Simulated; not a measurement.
Initial-state core-level shifts of neutral tennessine when its valence configuration changes from [Rn] 5f14 6d10 7s2 7p5. All-electron calculation, scalar-relativistic Kohn-Sham, PBE, spin-unpolarised, spherical densities, finite nucleus; Fermi nuclear charge, rms radius 6.13 fm (estimated from 0.836 A^(1/3) + 0.57 fm). Program: a radial shooting solver on a logarithmic mesh with Libxc functionals. Shifts are changes of the shell-averaged eigenvalues in eV (positive: less bound); the change of the density at the nucleus, which sets a Mossbauer isomer shift, is in e/bohr^3, on a base of 6.518e+07.

| valence | 2s | 3d | 4s | 4f | density at nucleus |
|---|---|---|---|---|---|
| 5f14 6d10 7s1 7p6 | -2.298 | -2.303 | -2.314 | -2.313 | -4677 |
| 5f14 6d9.5 7s2 7p5.5 | -2.563 | -2.539 | -2.502 | -2.496 | +334 |
| 5f13 6d10 7s2 7p6 | -16.007 | -17.033 | -16.468 | -16.431 | +2192 |
| 5f14 6d9 7s2 7p6 | -5.136 | -5.085 | -5.008 | -4.995 | +668 |

Run times: 5 timed runs behind this took 0.25 s of wall time each, on one thread of Arm Neoverse N1. The hosts were shared with other jobs.
